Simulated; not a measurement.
`CC([SiH3])[SiH2]F` + H₂ → `CC[SiH2]F` + SiH₄  (hydrogenolysis of a C–Si bond)

Isolated molecules relaxed with PBE0-D4/def2-TZVP; ΔE leaves out vibrations. CBS: MP2 limit from def2 TZ/QZ plus the TZ coupled-cluster correction, frozen cores. This one scheme is used for every species. DFT in def2-TZVPP. Each species was taken in one conformer, which may not be the lowest.

`CC([SiH3])[SiH2]F`:

Cartesian coordinates in Å:
```
C 0.553 0.718 -1.285
C -0.375 0.230 -0.161
Si 0.211 0.849 1.516
Si -0.577 -1.616 -0.183
F -1.115 -2.075 -1.625
H 1.563 0.315 -1.168
H 0.637 1.808 -1.292
H 0.189 0.409 -2.268
H -1.382 0.650 -0.296
H 1.567 0.313 1.813
H -0.716 0.425 2.599
H 0.286 2.335 1.498
H 0.727 -2.293 0.029
H -1.568 -2.069 0.825
```

H₂:

Z-matrix (Å, degrees):
```
H
H 1 0.746
```

`CC[SiH2]F`:

Cartesian coordinates in Å:
```
C -0.886 1.019 -0.441
C -0.475 -0.444 -0.291
Si 1.120 -0.689 0.632
F 2.305 0.066 -0.146
H -0.132 1.589 -0.989
H -1.830 1.116 -0.982
H -1.015 1.500 0.533
H -1.248 -1.010 0.244
H -0.380 -0.921 -1.272
H 1.051 -0.100 1.995
H 1.489 -2.126 0.717
```

SiH₄:

```xyz
5

Si    0.000    0.000    0.000
H     1.171    0.810    0.420
H    -0.519    0.514   -1.292
H    -1.062    0.094    1.033
H     0.411   -1.418   -0.160
```

```
             level  ΔE (kcal/mol)
            PBE-D4           -4.4
         r2SCAN-D4           -4.8
               PBE           -6.7
     HF/def2-TZVPP          -13.0
     HF/def2-QZVPP          -13.0
SCS-MP2/def2-QZVPP           -5.4
      HF/CBS(def2)          -13.0
    CCSD/CBS(def2)           -6.2
```

Question: What does CCSD(T)/CBS give? (An estimate is asked.)

Answer: The calculation gave: -4.8 kcal/mol. The listed levels differ from it by 0.4, 0.0, -1.9, -8.2, -8.2, -0.6, -8.2, -1.4 kcal/mol.

Largest T1 diagnostic among the species: 0.011.

In def2-TZVPP, CCSD(T) changes the Hartree–Fock value by +7.4 kcal/mol (the triples alone add +1.4 kcal/mol) and MP2 changes it by +9.2 kcal/mol. The D4 term adds +3.7 kcal/mol with B3LYP and +2.0 kcal/mol with PBE0; it sums over pairs of atoms, weighted by their polarisabilities, and B3LYP, whose exchange is more repulsive, gets the larger term.

B3LYP here is the variant with VWN-RPA as its local correlation; programs differ in this.

CCSD(T)/CBS has its own doubt, a few kJ/mol and more with outer-core shells, so smaller differences from it don't rank the levels.

Wall-clock times of runs on species here (2 to 14 atoms): PBE-D4/def2-TZVPP single point (4 runs), 0.1 to 3.8 s each on 2 to 4 threads; PBE0-D4/def2-TZVPP single point (4 runs), 0.05 to 4.7 s each on 2 to 4 threads; CCSD(T)/def2-TZVPP single point (4 runs), 0.1 s to 17 min each on 2 to 4 threads, plus one NVIDIA H100 GPU for one of the runs; PBE0-D4/def2-TZVP vibrational analysis (3 runs), 0.15 s to 1.7 min each on 2 threads, plus one NVIDIA H100 GPU for one of the runs; CCSD(T)/def2-QZVPP single point (3 runs), 0.15 to 43 s each on 2 threads, plus one NVIDIA H100 GPU for one of the runs; MP2/def2-QZVPP single point, 41 s on 4 threads. They ran on AMD EPYC 7R13 or Arm Neoverse V1 (where recorded). Some hosts and some GPUs were shared, and the program was a development build.
